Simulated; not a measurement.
Species: Fm44+. Configuration: [Kr] 4d10 4f10 (the NIST ground configuration). Method: Dirac Kohn-Sham, BLYP, spin-unpolarised, spherical densities, finite nucleus; open shells fill j = l - 1/2 first; Fermi nuclear charge, rms radius 5.89 fm (estimated from 0.836 A^(1/3) + 0.57 fm); computed with a radial shooting solver on a logarithmic mesh with Libxc functionals.

Normalised radial functions P(r) = r R(r) (large component), r in bohr:

r,4d3/2,4d5/2
0.0007179,0.0001,0.0000
0.0009127,0.0002,0.0000
0.00116,0.0004,0.0001
0.001475,0.0006,0.0002
0.001875,0.0011,0.0003
0.002384,0.0018,0.0006
0.00303,0.0031,0.0012
0.003883,0.0053,0.0024
0.004936,0.0092,0.0047
0.006275,0.0160,0.0090
0.007978,0.0279,0.0172
0.01014,0.0483,0.0323
0.01289,0.0830,0.0593
0.01639,0.1406,0.1065
0.02083,0.2329,0.1855
0.02649,0.3733,0.3109
0.03367,0.5719,0.4956
0.0428,0.8239,0.7404
0.05441,1.0905,1.0155
0.06917,1.2798,1.2378
0.08794,1.2460,1.2648
0.1118,0.8384,0.9342
0.1421,0.0171,0.1755
0.1821,-1.0560,-0.8887
0.2315,-1.8752,-1.7688
0.2943,-2.0744,-2.0652
0.3741,-1.6200,-1.6825
0.4756,-0.8898,-0.9623
0.6046,-0.3253,-0.3671
0.7686,-0.0725,-0.0859
0.9771,-0.0088,-0.0111

4d3/2: eigenvalue -2644.4 eV, 1 radial node at r = 0.143 bohr, <r> = 0.293 bohr, 90 % of the charge inside 0.431 bohr. 4d5/2: eigenvalue -2569.8 eV, 1 radial node at r = 0.148 bohr, <r> = 0.303 bohr, 90 % of the charge inside 0.443 bohr.

Run time: the calculation behind this took 0.1 s (wall time) on one thread (processor not recorded).
